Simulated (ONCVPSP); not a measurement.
**PBEsol ONCV dataset for As, scalar-relativistic all-electron reference.**

Input for ONCVPSP 4.0.1:

```
# ATOM AND REFERENCE CONFIGURATION
# atsym  z   nc   nv     iexc    psfile
  As 33.00    3    5  -116133      upf
#
#   n    l    f
    1    0    2.00
    2    0    2.00
    2    1    6.00
    3    0    2.00
    3    1    6.00
    3    2   10.00
    4    0    2.00
    4    1    1.50
#
# PSEUDOPOTENTIAL AND OPTIMIZATION
# lmax
    3
#
#   l,   rc,      ep,       ncon, nbas, qcut
    0    0.40    0.00    4    7   24.20
    1    1.10    0.00    4    8   12.30
    2    0.80    0.00    4    9   16.80
    3    1.10    0.18    4    9    9.90
#
# LOCAL POTENTIAL
# lloc, lpopt,  rc(5),   dvloc0
    4    5    0.30    2.00
#
# VANDERBILT-KLEINMAN-BYLANDER PROJECTORs
# l, nproj, debl
    0    2    2.60
    1    3    3.20
    2    2    1.50
    3    2    1.40
#
# MODEL CORE CHARGE
# icmod, fcfact, rcfact
    3    2.00    1.55
#
# LOG DERIVATIVE ANALYSIS
# epsh1, epsh2, depsh
   -9.00    5.00    0.04
#
# OUTPUT GRID
# rlmax, drl
    6.00    0.01
#
# TEST CONFIGURATIONS
# ncnf
    4
# nvcnf
#   n    l    f
    5
    3    0    2.00
    3    1    6.00
    3    2   10.00
    4    0    2.00
    4    1    3.00
#
    5
    3    0    2.00
    3    1    6.00
    3    2   10.00
    4    0    2.00
    4    1    2.00
#
    5
    3    0    2.00
    3    1    6.00
    3    2   10.00
    4    0    2.00
    4    1    1.00
#
    5
    3    0    2.00
    3    1    6.00
    3    2   10.00
    4    0    2.00
    4    1    0.00
#
```

Command:

```bash
oncvpsp.x < As.dat > As.out
```

The program printed (shortened: citation, most of the input echo, consistency checks and plot data are left out):

```
ONCVPSP  (Optimized Norm-Conservinng Vanderbilt PSeudopotential)
scalar-relativistic version 4.0.1

#   n    l    f        energy (Ha)
    1    0    2.00    -4.3090952E+02
    2    0    2.00    -5.5160806E+01
    2    1    6.00    -4.8452373E+01
    3    0    2.00    -7.5442536E+00
    3    1    6.00    -5.4700552E+00
    3    2   10.00    -2.0574192E+00
    4    0    2.00    -1.0403470E+00
    4    1    1.50    -6.5792805E-01

Reference configufation results
  iterations    20
  all-electron total energy (Ha)   -2.25858332D+03

Begin loop to  construct optimized pseudo wave functions
and semi-local pseudopoentials for all angular momenta

Calculating optimized projector #   1

 for l=   0

    Fraction of norm inside rc  0.154466
    Optimizing pswf for qcut=  24.18 a_B^-1,  ecut= 292.37 Ha

optimize: ERROR ps0norm > uunorm, code will stop
```

The run stopped because the continuity conditions at rc already need more norm inside rc than the all-electron wave has, so norm conservation cannot be met.

The run took about 0.25 s on one core of a shared server CPU.
